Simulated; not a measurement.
`FCO[SiH2][SeH]` + `O[SiH]1[NH][AlH]1` → `[SeH][SiH]1[NH][AlH]1` + `O[SiH2]OCF`  (redistribution)

Calculated with an electronic-structure code (gas phase, PBE0-D4/def2-TZVP geometries, no zero-point term in ΔE). CBS: MP2 limit from def2 TZ/QZ plus the TZ coupled-cluster correction, frozen cores. Functionals use def2-TZVPP. B3LYP here is the variant with VWN-RPA as its local correlation; programs differ in this. For Se outer-core shells are correlated without core-valence functions, which leaves a few kJ/mol of doubt a bond. Scalar relativity is left out up to krypton. One conformer a species, not always the lowest.

`FCO[SiH2][SeH]`:

Z-matrix (Å, degrees):
```
C
O 1 1.374
F 1 1.376 2 110.4
H 1 1.096 2 111.5 3 -118.7
H 1 1.092 2 108.4 3 117.8
Si 2 1.654 1 125.6 3 61.8
Se 6 2.273 2 112.6 1 48.6
H 6 1.477 2 104.0 1 169.4
H 6 1.480 2 112.0 1 -68.9
H 7 1.469 6 92.8 2 71.0
```

`O[SiH]1[NH][AlH]1`:

Cartesian coordinates in Å:
```
O -0.522 -1.783 0.685
Si -0.625 -0.314 -0.066
N 0.554 0.867 0.421
Al 1.050 0.676 -1.288
H -1.344 -2.132 1.035
H -2.057 0.094 0.072
H 0.726 1.313 1.311
H 2.218 1.278 -2.170
```

`[SeH][SiH]1[NH][AlH]1`:

Cartesian coordinates in Å:
```
Se -0.800 -1.780 1.528
Si -0.420 0.196 0.436
N 0.966 0.275 -0.636
Al -0.324 0.473 -1.844
H -0.503 -1.224 2.854
H -0.463 1.223 1.514
H 1.953 0.198 -0.441
H -0.409 0.639 -3.411
```

`O[SiH2]OCF`:

Cartesian coordinates in Å:
```
O -1.005 1.151 1.217
Si -0.146 1.172 -0.180
O 0.836 -0.151 -0.315
C 0.426 -1.461 -0.260
F -0.335 -1.773 -1.362
H -0.538 1.309 2.039
H 0.804 2.306 -0.233
H -1.158 1.208 -1.252
H -0.194 -1.658 0.622
H 1.310 -2.102 -0.277
```

```csv
level,ΔE (kcal/mol)
PBE-D4,-2.5
r2SCAN-D4,-2.9
B3LYP-D4,-2.9
ωB97X-V,-2.6
MP2/def2-TZVPP,-3.6
SCS-MP2/def2-TZVPP,-3.6
CCSD(T)/def2-TZVPP,-3.3
MP2/CBS(def2),-3.4
```

Task: What does CCSD(T)/CBS give? (Best estimate.)

Result: Computed: -3.0 kcal/mol. The listed levels differ from it by 0.5, 0.1, 0.1, 0.4, -0.6, -0.6, -0.3, -0.4 kcal/mol.

Largest T1 diagnostic among the species: 0.014.

CCSD(T)/CBS has its own doubt, a few kJ/mol and more with outer-core shells, so smaller differences from it don't rank the levels.

Wall times of runs on species here (8 to 10 atoms): PBE-D4/def2-TZVPP single point (4 runs), 1.9 to 3.4 s each; PBE0-D4/def2-TZVPP single point (4 runs), 2.4 to 3.9 s each; r2SCAN-D4/def2-TZVPP single point (4 runs), 3.4 to 7 s each; wB97X-V/def2-TZVPP single point (4 runs), 6 to 9.5 s each; PBE0-D4/def2-TZVP vibrational analysis (2 runs), 88 to 89 s each; CCSD(T)/def2-TZVPP single point (4 runs), 46 s to 3.5 min each. They ran on 2 to 4 threads of various Arm Neoverse and Intel Xeon processors. The hosts were shared, so the times are rough. The program was a development build.
